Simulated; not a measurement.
`C[S][Ti]([Cl])([Cl])[Cl]` + HI → `[Cl][Ti]([Cl])([Cl])[I]` + CH₃SH at 298.15 K and 1 bar (ligand exchange at a Ti–S bond).

Isolated molecules relaxed with PBE0-D4/def2-TZVP; ΔE leaves out vibrations. CCSD(T)/CBS is the MP2 limit (def2-TZVPP, def2-QZVPP) plus CCSD(T) − MP2 in def2-TZVPP, frozen cores. This one scheme is used for every species. Elements past krypton have def2 core potentials. For I, Ti outer-core shells are correlated without core-valence functions, which leaves a few kJ/mol of doubt a bond. Scalar relativity is left out up to krypton. One conformer a species, not always the lowest.

```tsv
species	CCSD(T)/CBS energy (Eh)	H − E (kJ/mol)	S (J/(mol·K))
`C[S][Ti]([Cl])([Cl])[Cl]`	-2666.12638	142.1	435.4
HI	-298.03592	22.7	206.5
`[Cl][Ti]([Cl])([Cl])[I]`	-2525.94918	36.0	384.5
CH₃SH	-438.22835	133.0	253.2
```

H − E and S are ideal-gas, rigid-rotor, harmonic terms from PBE0-D4/def2-TZVP, for one conformer and one mirror image of each species. 1 Eh = 2625.50 kJ/mol, R = 8.31446 J/(mol·K).

**Question.** By hand: ΔE, ΔH, ΔS and ΔG.

**Answer.** ΔE = (-2525.94918) + (-438.22835) − (-2666.12638) − (-298.03592) = -0.01523 Eh = -40.0 kJ/mol. Δ(H − E) = 36.0 + 133.0 − 142.1 − 22.7 = 4.2, so ΔH = -35.8 kJ/mol. ΔS = 384.5 + 253.2 − 435.4 − 206.5 = -4.2 J/(mol·K). ΔG = -35.8 − 298.15 × (-4.2)/1000 = -34.5 kJ/mol.

**Question.** By hand: the equilibrium constant, and the temperature at which ΔG would vanish if ΔH and ΔS stayed fixed.

**Answer.** log₁₀ K = −ΔG/(RT ln 10) = 6.0. ΔG = 0 at ΔH/ΔS = 8524 K, far beyond where these terms or the molecules hold.

The number of gas molecules stays the same, so ΔS is small and ΔH decides. A doubt of 5 kJ/mol in ΔE shifts log₁₀ K by 0.9 here. Other conformers and mirror images would add mixing entropy, several J/(mol·K) or more a flexible species. Modes under 60 cm⁻¹, often nearly free rotors, make the harmonic entropy too high. These are equilibria of isolated gas molecules and say nothing of rates. Largest T1 diagnostic: 0.026 (customary marks: 0.02 for closed shells, 0.045 for open ones).

Wall times of runs on species here (2 to 9 atoms): PBE0-D4/def2-TZVPP single point (4 runs), 0.35 to 6 s each on 2 to 8 threads; CCSD(T)/def2-QZVPP single point (2 runs), 2.6 to 14 s each on 2 to 4 threads; PBE0-D4/def2-TZVP relaxation (4 runs), 2 to 30 s each on 2 to 8 threads; MP2/def2-QZVPP single point (2 runs), 18 s each on 4 to 8 threads; PBE0-D4/def2-TZVP vibrational analysis (4 runs), 3.6 s to 2.3 min each on 2 to 8 threads; CCSD(T)/def2-TZVPP single point (4 runs), 0.8 s to 5.7 min each on 2 to 8 threads. They ran on various Arm Neoverse and Intel Xeon processors (where recorded). Some hosts were shared, and the program was a development build.
